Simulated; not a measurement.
Q: The mean radii <r> (bohr) of the occupied orbitals of an atom or ion are listed with their occupations. Method: Dirac Kohn-Sham, PBE, spin-unpolarised, spherical densities, finite nucleus; Fermi nuclear charge, rms radius of each element as measured or else 0.836 A^(1/3) + 0.57 fm; computed with a radial shooting solver on a logarithmic mesh with Libxc functionals.

orbital  occ.      <r>
1s1/2       2  0.01181
2s1/2       2  0.04865
2p1/2       2  0.03876
2p3/2       4  0.05029
3s1/2       2   0.1272
3p1/2       2   0.1186
3p3/2       4   0.1391
3d3/2       4   0.1192
3d5/2       6   0.1251
4s1/2       2   0.2723
4p1/2       2   0.2686
4p3/2       4   0.3060
4d3/2       4   0.2980
4d5/2       6   0.3084
4f5/2       6   0.2874
4f7/2       8   0.2922
5s1/2       2   0.5181
5p1/2       2   0.5253
5p3/2       1   0.5801

Name the element and its charge. Open shells, if any, fill j = l - 1/2 first.

A: Z = 101, mendelevium, charge +36: Md36+ in [Kr] 4d10 4f14 5s2 5p3. The 1s radius gives Z: for a bare nucleus <r> = (2 gamma + 1)/(2Z) with gamma = sqrt(1 - (Z/c)^2), 0.01164 bohr for Z = 101, and screening makes it slightly larger (0.01181 here). The occupations add up to 65, and the charge is Z minus that.

The run behind this took 0.12 s of wall time on one thread (processor not recorded).
